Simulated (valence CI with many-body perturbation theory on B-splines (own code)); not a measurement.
## Lv75+: what the settings do

Calculated by relativistic CI+MBPT: five valence electrons over a frozen Dirac-Fock core [Kr], a basis of 6 s, 6 p, 5 d, 5 f, 1 g functions for each j, with the one-electron correlation potential Σ1 (screened to all orders), the two-electron term Σ2, the three-electron term Σ3, Breit, model QED; selected single and double excitations, second order for the rest, scaled by the run's own slope (own B-spline code, finite nucleus).

No measured spectrum was set against this ion. As an estimate, large intervals hold to a few tenths of a per cent, small ones and those within an open d or f shell to about a per cent. The list stops below the first excitations out of the core. Only levels of the ground parity were solved; by the run's estimate the other parity begins above the list, which can be wrong where configurations are misplaced. The start configuration was taken from a lighter ion of the sequence.

The reference run has the lowest level (4d3/2^4 4d5/2) J=5/2 and an ionisation energy of 5890.28 eV. Its largest variational space holds 9992 state functions.

Levels are named by their leading jj configuration (3d3/2^4 stands for four electrons in 3d with j = 3/2), which in mixed levels can hold well under half, so a name can repeat and another be missing. Letters in brackets count levels of one name in rising energy.

Changed runs:
A. size limit of the variational space 10000 → 3000; Breit term on → off
B. cutoff of virtual states (hartree) 26912 → 10680
C. highest l in the core sums 6 → 5
D. logarithmic knot step 0.27 → 0.8 (bad on purpose)

Excitation energies of the reference run in cm⁻¹, and shifts in cm⁻¹:

```
                      Level  Reference       A        B      C      D
(4d3/2^3 4d5/2^2) J=5/2 [a]    1427230  +20396      -21    +19   +737
(4d3/2^3 4d5/2^2) J=7/2 [a]    1491430  +23256      -21    +23   +730
   (4d3/2^3 4d5/2^2) J=11/2    1502700  +29436      -21    +39   +725
(4d3/2^3 4d5/2^2) J=3/2 [a]    1504140  +19641      -21    +22   +732
    (4d3/2^3 4d5/2^2) J=9/2    1535960  +25841      -21    +25   +727
(4d3/2^3 4d5/2^2) J=5/2 [b]    1561140  +23002      -21    +22   +730
(4d3/2^3 4d5/2^2) J=7/2 [b]    1583100  +23602      -21    +23   +726
    (4d3/2^3 4d5/2^2) J=1/2    1594770  +20422      -21    +14   +732
(4d3/2^3 4d5/2^2) J=3/2 [b]    1701620  +18892      -21    +28   +732
     Ionisation energy (eV)    5890.28   +4.38  -0.0026  +0.06  +0.40
```

Timing: 5 timed runs behind this took 36 to 49 s of wall time each (median 45 s), on one thread of Arm Neoverse V1. The hosts were shared, so the times are rough.
